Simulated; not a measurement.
Minus the highest occupied eigenvalue as an estimate of the ionisation energy, Ho20+ to Ho39+. The LB94 potential has the -1/r tail that LDA and GGA lack but no energy functional. All-electron calculation, scalar-relativistic Kohn-Sham, LB94 model potential, spin-polarised, spherical densities, finite nucleus; open shells are filled with parallel spins first (spin-orbit coupling, left out, can overturn this in heavy ions); Fermi nuclear charge, rms radius 5.2022 fm. Program: a radial shooting solver on a logarithmic mesh with Libxc functionals.

species      configuration     HOMO  -e(HOMO) (eV)  <r> (bohr)  IE, NIST (eV)       kind
Ho20+        [Kr] 4d10 4f1    4f up         513.43       0.546            510     theory
Ho21+            [Kr] 4d10       4d         718.30       0.537            715     theory
Ho22+             [Kr] 4d9  4d down         759.45       0.532            755     theory
Ho23+             [Kr] 4d8  4d down         801.25       0.526            797     theory
Ho24+             [Kr] 4d7  4d down         843.69       0.520            842     theory
Ho25+             [Kr] 4d6  4d down         886.79       0.515            885     theory
Ho26+             [Kr] 4d5    4d up         936.53       0.510            929     theory
Ho27+             [Kr] 4d4    4d up         981.02       0.505            985     theory
Ho28+             [Kr] 4d3    4d up         1026.1       0.500           1029     theory
Ho29+             [Kr] 4d2    4d up         1071.9       0.495           1077     theory
Ho30+             [Kr] 4d1    4d up         1118.2       0.490           1122     theory
Ho31+                 [Kr]       4p         1318.5       0.484           1300     theory
Ho32+    [Ar] 3d10 4s2 4p5  4p down         1366.1       0.480           1346     theory
Ho33+    [Ar] 3d10 4s2 4p4  4p down         1414.4       0.476           1395     theory
Ho34+    [Ar] 3d10 4s2 4p3    4p up         1467.2       0.474           1443     theory
Ho35+    [Ar] 3d10 4s2 4p2    4p up         1516.3       0.470           1545     theory
Ho36+    [Ar] 3d10 4s2 4p1    4p up         1566.0       0.466           1598     theory
Ho37+        [Ar] 3d10 4s2       4s         1739.1       0.453           1719     theory
Ho38+        [Ar] 3d10 4s1    4s up         1792.1       0.450           1774  semi-emp.
Ho39+            [Ar] 3d10       3d         3019.8       0.202           3018     theory

Reference values: NIST Atomic Spectra Database (exp. = measured, semi-emp. = semi-empirical, theory = theoretical value adopted there). Open shells are spherical and high-spin; term and fine-structure splittings are not resolved. Spin-orbit splitting is averaged out at the scalar-relativistic level.

Run times: 20 timed runs behind this took 0.12 to 0.22 s of wall time each (median 0.16 s), on one thread (processor not recorded).
